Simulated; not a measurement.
Computed order of ionisation of selenium. At each step one electron was removed from each of the four highest sub-shells of the ion before, moves of one valence electron (up to charge 6) and the configuration listed by NIST were tried, and the lowest configuration was kept. Calculated with a radial shooting solver on a logarithmic mesh with Libxc functionals: Dirac Kohn-Sham, PBE, spin-unpolarised, spherical densities, finite nucleus; Fermi nuclear charge, rms radius of each element as measured or else 0.836 A^(1/3) + 0.57 fm. Sub-shells are occupied by j as written (lower j first in brackets).

species        lowest configuration found  NIST configuration  margin to the next tried (eV)  IE (eV)  NIST IE (eV)       kind
Se       [Ar] 3d10 4s2 4p(1/2: 2, 3/2: 2)                same                              -   10.657         9.752       exp.
Se+      [Ar] 3d10 4s2 4p(1/2: 2, 3/2: 1)                same                          0.442   20.110         21.20       exp.
Se2+     [Ar] 3d10 4s2 4p(1/2: 2, 3/2: 0)                same                          0.514   31.166         31.70       exp.
Se3+     [Ar] 3d10 4s2 4p(1/2: 1, 3/2: 0)                same                         12.543   42.586        42.947       exp.
Se4+                        [Ar] 3d10 4s2                same                         13.228   68.570          68.3  semi-emp.
Se5+                        [Ar] 3d10 4s1                same                         13.968   82.667         81.83       exp.
Se6+                            [Ar] 3d10                same                         53.793   155.27        155.33       exp.
Se7+              [Ar] 3d(3/2: 4, 5/2: 5)                same                          0.979   188.17           184     theory
Se8+              [Ar] 3d(3/2: 4, 5/2: 4)                same                          1.040   223.02           219     theory
Se9+              [Ar] 3d(3/2: 4, 5/2: 3)                same                          1.103   259.73           255     theory
Se10+             [Ar] 3d(3/2: 4, 5/2: 2)                same                          1.169   298.24           291     theory
Se11+             [Ar] 3d(3/2: 4, 5/2: 1)                same                          1.239   338.49           343     theory
Se12+             [Ar] 3d(3/2: 4, 5/2: 0)                same                          1.311   381.80           383     theory
Se13+             [Ar] 3d(3/2: 3, 5/2: 0)                same                         94.122   425.52           426     theory

Reference values: NIST Atomic Spectra Database (exp. = measured, semi-emp. = semi-empirical, theory = theoretical value adopted there). Spin polarisation and multiplet splitting are left out, so open shells lie too high by an amount that depends on their filling.

Beside tabulated values, note that spin-unpolarised runs miss the spin-polarisation part of the exchange energy of open shells.

Run times: 15 timed runs behind this needed 0.06 to 3.6 s of wall time each (median 0.08 s), on one thread (processor not recorded).
